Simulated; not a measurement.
Correlation energies from several functionals, in hartree. Species: Mo [Kr] 4d5 5s1; C3+ [He] 2s1; Rb4+ [Ar] 3d10 4s2 4p3. Method: non-relativistic Kohn-Sham, PBE, spin-polarised, spherical densities, point nucleus; computed with a radial shooting solver on a logarithmic mesh with Libxc functionals. Every spin shell is full or empty, so the densities are truly spherical. Functionals are evaluated on that one density, not self-consistently.

| functional | Mo | C3+ | Rb4+ |
|---|---|---|---|
| PW92 | -3.8153 | -0.20312 | -3.1305 |
| Chachiyo | -3.7593 | -0.19951 | -3.0851 |
| PBE | -2.0813 | -0.056357 | -1.6466 |
| PBEsol | -2.3691 | -0.072705 | -1.8860 |
| P86 | -2.3625 | -0.061342 | -1.8776 |
| PW91 | -2.2553 | -0.067603 | -1.7962 |
| AM05 | -3.5428 | -0.17775 | -2.8971 |
| OP (B88) | -1.9303 | -0.075888 | -1.5782 |
| TPSS | -2.0780 | -0.054570 | -1.6499 |
| revTPSS | -2.1056 | -0.057205 | -1.6721 |
| SCAN | -2.0866 | -0.054716 | -1.6505 |
| r2SCAN | -2.1040 | -0.054809 | -1.6646 |
| B95 | -2.5043 | -0.073136 | -2.0137 |
| Tao-Mo | -1.9983 | -0.039256 | -1.5760 |

Cost: 3 timed runs behind this needed 0.07 to 0.21 s of wall time each, on one thread (processor not recorded).
